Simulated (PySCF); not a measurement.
CH$_{4}$BrFOSi (SMILES CO[SiH](F)Br), singlet, at a GFN2-xTB geometry; CASSCF(4,6)/STO-3G run with PySCF.

Starting point, a job that works:

Here is a job for PySCF.
```python
from pyscf import gto, scf, mcscf
import numpy

mol = gto.M(
    atom='''
Si   -0.409578    0.417511    0.544539
F    -0.509428    1.920053   -0.001178
Br    1.433993   -0.446104   -0.206224
O    -1.516167   -0.505520   -0.144537
C    -2.912535   -0.445848   -0.134632
H    -0.433050    0.525811    1.981558
H    -3.260425    0.546643   -0.425968
H    -3.294306   -0.680916    0.860707
H    -3.278489   -1.184265   -0.847304
''',
    basis='sto-3g',
    charge=0,
    spin=0,
    verbose=4,
)

mf = scf.RHF(mol)
mf.kernel()
mc = mcscf.CASSCF(mf, 6, 4)
mc.fix_spin_(ss=0.0)
mc.kernel()
occ = numpy.linalg.eigvalsh(mc.fcisolver.make_rdm1(mc.ci, mc.ncas, mc.nelecas))[::-1]
ss = mc.fcisolver.spin_square(mc.ci, mc.ncas, mc.nelecas)[0]
print('natural occupations', occ.round(4), ' <S^2>', round(ss, 4))
```

It converges to -3041.99954 Eh.

Edit:
```diff
 mf.kernel()
-mc = mcscf.CASSCF(mf, 6, 4)
+mc = mcscf.CASSCF(mf, 6, 5)
 mc.fix_spin_(ss=0.0)
```

### Question
Predict the outcome of the edited job.

### Answer
The active electrons leave an odd number for the core. The run stops with an error: `AssertionError`.

Edit:
```diff
 mf.kernel()
-mc = mcscf.CASSCF(mf, 6, 4)
+mc = mcscf.CASSCF(mf, 4, 6)
 mc.fix_spin_(ss=0.0)
```

### Question
What does the program do after this edit?

### Answer
The numbers of orbitals and electrons are swapped; PySCF takes orbitals first. The run doesn't converge: `1-step CASSCF not converged,  50 macro (522 JK 126 micro) steps`.
